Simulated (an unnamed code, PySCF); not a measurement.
C2H2BF2N. Atoms are numbered in the order given.

```xyz
8

F      1.9405    -0.0800     0.0038
B      0.7230     0.2821     0.3541
C     -0.1253     1.5467     0.0918
N     -1.1102     0.7733    -0.2755
C     -0.6580    -0.5031     0.3715
F     -0.8046    -1.5937    -0.4314
H     -0.1328     2.6314    -0.0704
H     -1.2346    -0.6527     1.2978
```
Charge 0, spin multiplicity 1.

The structure is a stationary point at r2SCAN-D4/def2-SVP. The structure was generated by enumeration; whether it is a known compound was not checked.

Vertical ionisation energy (IE) and electron affinity (EA) in eV. Rows of orbital energies are one-electron estimates. Where ΔSCF, EOM or ADC give a negative EA the extra electron is unbound and the value depends on the basis.

| level | IE | EA |
|---|---|---|
| −ε(HOMO), −ε(LUMO), CAM-B3LYP/def2-TZVP (PySCF) | 9.54 | 0.80 |
| −ε(HOMO), −ε(LUMO), PBE/def2-TZVP (PySCF) | 6.69 | 3.09 |
| ΔSCF, PBE0/def2-TZVPD (unnamed code), final states of multiplicity 2 and 2 | 10.37 | 0.04 |
| ΔSCF, PBE/def2-TZVPD (unnamed code), final states of multiplicity 2 and 2 | 10.17 | 0.08 |

What vertical singlet–triplet gap does ΔSCF give with PBE0/def2-TZVPD (unnamed code) and with PBE/def2-TZVPD (unnamed code)? (Estimate from the structure and the level; the computed values follow.)

3.17 and 3.16 eV (triplet above singlet where positive).
